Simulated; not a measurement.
K3+, configuration [Ne] 3s1.5 3p4.5 (fractional occupations, a model configuration). Method: non-relativistic Kohn-Sham, TPSS, spin-unpolarised, spherical densities, point nucleus; meta-GGA in the generalised Kohn-Sham scheme; computed with a radial shooting solver on a logarithmic mesh with Libxc functionals.

Unscreened Slater integrals over Kohn-Sham orbitals (cm^-1).

F0(3p,3p): 153030
F2(3p,3p): 77853
F0(3p,3s): 158150
G1(3p,3s): 105950
F0(3p,2p): 206890
F2(3p,2p): 39182
G0(3p,2p): 15621
G2(3p,2p): 15969
F0(3p,2s): 203650
G1(3p,2s): 11975
F0(3s,3s): 163870
F0(3s,2p): 216890
G1(3s,2p): 17341
F0(3s,2s): 214310
G0(3s,2s): 13876
F0(2p,2p): 573180
F2(2p,2p): 267670
F0(2p,2s): 535820
G1(2p,2s): 314460
F0(2s,2s): 511220

Derived for the open shells (J is the average intra-shell exchange parameter used in DFT+U). 3p: J = F2/5 = 15570 cm^-1.

The run behind this took 0.05 s of wall time on one thread (processor not recorded).
